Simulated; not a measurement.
Results of a calculation; reference values are marked as such.
Mg5+, 7 electrons, occupied as [He] 2s2 2p3 (the NIST ground configuration). Level of theory: Dirac Kohn-Sham, HCTH/407, spin-unpolarised, spherical densities, finite nucleus; open shells fill j = l - 1/2 first; Fermi nuclear charge, rms radius 3.057 fm (a radial shooting solver on a logarithmic mesh with Libxc functionals).

Unscreened Slater integrals over Kohn-Sham orbitals (cm^-1). Large and small components are both included.

integral           value
F0(2p3/2,2p3/2)   349070
F2(2p3/2,2p3/2)   163590
F0(2p3/2,2p1/2)   349520
G2(2p3/2,2p1/2)   163600
F0(2p3/2,2s1/2)   330020
G1(2p3/2,2s1/2)   196300
F0(2p3/2,1s1/2)   483550
G1(2p3/2,1s1/2)    70076
F0(2p1/2,2p1/2)   349970
F0(2p1/2,2s1/2)   330380
G1(2p1/2,2s1/2)   196250
F0(2p1/2,1s1/2)   485010
G1(2p1/2,1s1/2)    70385
F0(2s1/2,2s1/2)   317390
F0(2s1/2,1s1/2)   446210
G0(2s1/2,1s1/2)    38236
F0(1s1/2,1s1/2)  1584500

The run behind this took 0.08 s of wall time on one thread (processor not recorded).
